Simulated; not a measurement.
Isolated molecules relaxed with PBE0-D4/def2-TZVP; ΔE leaves out vibrations. CBS: MP2 limit from def2 TZ/QZ plus the TZ coupled-cluster correction, frozen cores. This one scheme is used for every species. Functionals use def2-TZVPP. B3LYP here is the variant with VWN-RPA as its local correlation; programs differ in this. For Ge outer-core shells are correlated without core-valence functions, which leaves a few kJ/mol of doubt a bond. Scalar relativity is left out up to krypton. Each species was taken in one conformer, which may not be the lowest.

`[Cl][GeH2][Cl]` + `OC(F)(F)F` → `FC(F)(F)[O][GeH2][Cl]` + HCl  (ligand exchange at a Ge–Cl bond)

(1) Is it downhill or uphill in electronic energy at CCSD(T)/CBS, and by how much? (Estimate.)

(2) What do these levels give: ωB97X-V, B3LYP, CCSD(T)/def2-TZVPP, HF/CBS(def2), MP2/CBS(def2), CCSD/CBS(def2)? (Best estimate.)

Largest T1 diagnostic among the species: 0.011.

Results:

(1) Computed: Uphill: ΔE = +0.36 eV.

(2) The calculation gave: ωB97X-V 0.36, B3LYP 0.43, CCSD(T)/def2-TZVPP 0.33, HF/CBS(def2) 0.43, MP2/CBS(def2) 0.39, CCSD/CBS(def2) 0.38 eV.

The D4 term adds −0.06 eV with B3LYP and −0.04 eV with PBE0; it sums over pairs of atoms, weighted by their polarisabilities, and B3LYP, whose exchange is more repulsive, gets the larger term. In def2-TZVPP, CCSD(T) changes the Hartree–Fock value by −0.11 eV (the triples alone add −0.01 eV) and MP2 changes it by −0.08 eV.

Wall-clock times of runs on species here (2 to 9 atoms): PBE0-D4/def2-TZVPP single point (4 runs), 0.2 to 2.1 s each on 2 threads, plus one NVIDIA H100 GPU for one of the runs; PBE0-D4/def2-TZVP vibrational analysis (3 runs), 1.5 to 60 s each on 2 threads. The processor was AMD EPYC 7R13 (where recorded). Some hosts and some GPUs were shared with other jobs. The program was a development build.
